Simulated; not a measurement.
Relaxation of C2H9BS (13 atoms, charge 0, multiplicity 1), to a largest force component of 0.03 eV/Å in at most 50 steps.

Computed with RHF/6-31G*.

```xyz
13
Properties=species:S:1:pos:R:3:forces:R:3
B -0.041 0.741 -0.285 -0.04 0.82 0.03
H 0.010 -0.595 1.712 0.14 -1.32 -0.09
C 1.363 0.120 -0.659 0.00 -0.03 -0.02
H 1.311 -0.954 -0.816 -0.01 -0.02 0.00
H 1.679 0.556 -1.608 0.00 0.01 -0.01
H 2.149 0.324 0.060 0.01 0.00 0.01
C -1.404 0.128 -0.807 -0.04 -0.03 0.03
H -1.574 -0.844 -0.344 0.02 0.04 -0.02
H -2.280 0.741 -0.618 0.04 -0.02 -0.01
H -1.344 -0.059 -1.879 0.01 0.03 0.03
S -0.148 2.333 0.683 0.02 -0.20 -0.56
H 1.138 2.520 0.957 -0.02 0.01 -0.02
H -0.070 0.055 1.964 -0.13 0.71 0.65
```

Question: Where does it end, and by what steps?

Answer: The run converged. The force dipped under the threshold on the way, but the program's further checks kept it going. After 15 steps the energy has fallen by 0.338 eV; H2 moved furthest, 1.63 Å.

```json
{"step": "0", "energy less start (eV)": "0.0000", "largest force component (eV/Å)": "1.320", "accepted": "yes"}
{"step": "1", "energy less start (eV)": "-0.1746", "largest force component (eV/Å)": "0.371", "accepted": "yes"}
{"step": "2", "energy less start (eV)": "-0.2479", "largest force component (eV/Å)": "0.424", "accepted": "yes"}
{"step": "3", "energy less start (eV)": "-0.2933", "largest force component (eV/Å)": "0.468", "accepted": "yes"}
{"step": "4", "energy less start (eV)": "-0.3136", "largest force component (eV/Å)": "0.502", "accepted": "yes"}
{"step": "5", "energy less start (eV)": "-0.3256", "largest force component (eV/Å)": "0.413", "accepted": "yes"}
{"step": "6", "energy less start (eV)": "-0.3318", "largest force component (eV/Å)": "0.291", "accepted": "yes"}
{"step": "7", "energy less start (eV)": "-0.3351", "largest force component (eV/Å)": "0.134", "accepted": "yes"}
{"step": "8", "energy less start (eV)": "-0.3361", "largest force component (eV/Å)": "0.017", "accepted": "yes"}
{"step": "9", "energy less start (eV)": "-0.3364", "largest force component (eV/Å)": "0.043", "accepted": "yes"}
{"step": "10", "energy less start (eV)": "-0.3366", "largest force component (eV/Å)": "0.101", "accepted": "yes"}
{"step": "11", "energy less start (eV)": "-0.3367", "largest force component (eV/Å)": "0.076", "accepted": "yes"}
{"step": "12", "energy less start (eV)": "-0.3372", "largest force component (eV/Å)": "0.006", "accepted": "yes"}
{"step": "13", "energy less start (eV)": "-0.3374", "largest force component (eV/Å)": "0.026", "accepted": "yes"}
{"step": "14", "energy less start (eV)": "-0.3375", "largest force component (eV/Å)": "0.041", "accepted": "yes"}
{"step": "15", "energy less start (eV)": "-0.3376", "largest force component (eV/Å)": "0.025", "accepted": "yes"}
```

```xyz
13
Properties=species:S:1:pos:R:3
B -0.034 0.929 -0.547
H 0.067 -1.392 3.133
C 1.359 0.245 -0.859
H 1.284 -0.840 -0.851
H 1.657 0.524 -1.871
H 2.168 0.537 -0.196
C -1.391 0.281 -1.044
H -1.574 -0.631 -0.474
H -2.265 0.914 -0.939
H -1.313 -0.025 -2.085
S -0.157 2.497 0.370
H 1.123 2.718 0.645
H -0.134 -0.692 3.078
```

The run took 34 s on 1 thread of Arm Neoverse V1, on a shared host, peak memory 0.15 GiB.
